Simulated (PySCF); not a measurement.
Values are calculated unless marked as measured or tabulated.
C2H9FNOSi2

C2H9FNOSi2 is a small molecule (built as: Si site whose three back bonds go to CH2SiH3, F, OCH3; end group NH), neutral, doublet. The structure, one conformer, was relaxed in the gas phase by PBE0-D3(BJ)/def2-SVP. No frequency run checks that it is a minimum.

SMILES: CO[Si]([NH])(F)C[SiH3]

```xyz
16

Si    0.012   -0.607    0.702
C    -0.006    1.179    1.170
Si    0.648    2.312   -0.197
F     1.420   -1.290    1.160
O    -0.102   -0.690   -0.934
C    -0.347   -1.839   -1.705
N    -1.316   -1.498    1.418
H    -1.039    1.488    1.403
H     0.594    1.319    2.085
H    -0.313    2.369   -1.334
H     1.978    1.838   -0.682
H     0.816    3.694    0.354
H     0.511   -2.532   -1.679
H    -0.510   -1.531   -2.748
H    -1.245   -2.375   -1.354
H    -1.115   -1.849    2.363
```
(Å; atoms numbered from 1)

EPR values by unrestricted B3LYP, IGLO-III on C F N O Si, pcH-1 on H.

Predict g and the largest hyperfine couplings. Where does the spin sit?

g = 2.0024, 2.0038, 2.0094. The spin sits on N7 (100 %, bonded to 1 Si + 1 H) by Mulliken populations.
```json
{"atom": "N7", "isotope": "14N", "isotropic (MHz)": "26.2", "dipolar, principal values (MHz)": "-41.0, -40.5, 81.5"}
{"atom": "H16", "isotope": "1H", "isotropic (MHz)": "-57.0", "dipolar, principal values (MHz)": "-50.7, -8.0, 58.7"}
{"atom": "Si1", "isotope": "29Si", "isotropic (MHz)": "37.5", "dipolar, principal values (MHz)": "-2.1, 0.7, 1.4"}
{"atom": "F4", "isotope": "19F", "isotropic (MHz)": "11.9", "dipolar, principal values (MHz)": "-14.2, -12.3, 26.5"}
{"atom": "C2", "isotope": "13C", "isotropic (MHz)": "11.5", "dipolar, principal values (MHz)": "-4.0, -3.7, 7.7"}
{"atom": "H8", "isotope": "1H", "isotropic (MHz)": "4.9", "dipolar, principal values (MHz)": "-4.5, -1.4, 5.9"}
```

How do the isotropic couplings move with BHandHLYP?

N7 26.2 to 34.9 MHz, H16 -57.0 to -65.6 MHz, Si1 37.5 to 44.5 MHz, F4 11.9 to 12.3 MHz.

The 2 runs behind this took 4.4 min in all, one thread each of Arm Neoverse V2 on a shared host, launched as `OMP_NUM_THREADS=1 python cluster_run.py task.json out`.
